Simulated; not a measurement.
C₂F₂N, doublet, at a GFN2-xTB geometry. Base run: the program with B3LYP/STO-3G.

Geometry (Å):
```xyz
5

C      0.0026    -0.0683    -0.3352
C     -0.0079     0.2044     1.0032
F      1.1037    -0.1896    -1.0509
F     -1.0870    -0.2400    -1.0579
N     -0.0169     0.4357     2.1387
```
Charge 0, spin multiplicity 2.
Orbitals are unrestricted.
All else is at the program's defaults.

The base run was repeated with changes; each row names its change, and settings that it needs were set with it.

```tsv
change	basis functions	E (Eh)	core-seconds (rough)
base	25	-325.96314	1
basis = pcseg-0	45	-329.62810	2
basis = def2-SVP	70	-330.29778	3
basis = pc-1	70	-330.49248	3
basis = cc-pVDZ	70	-330.56788	3
basis = 6-31G**	75	-330.54353	3
basis = 6-31+G*	95	-330.56491	5
basis = 6-311++G**	110	-330.65257	6
basis = aug-pcseg-1	115	-330.50582	7
basis = pc-2	150	-330.69956	7
basis = def2-TZVP	155	-330.69510	7
basis = def2-QZVPP	285	-330.71339	20
basis = def2-QZVP	285	-330.71339	20
```

Totals compare only among sets that treat the same electrons; sets with core potentials leave the core out.
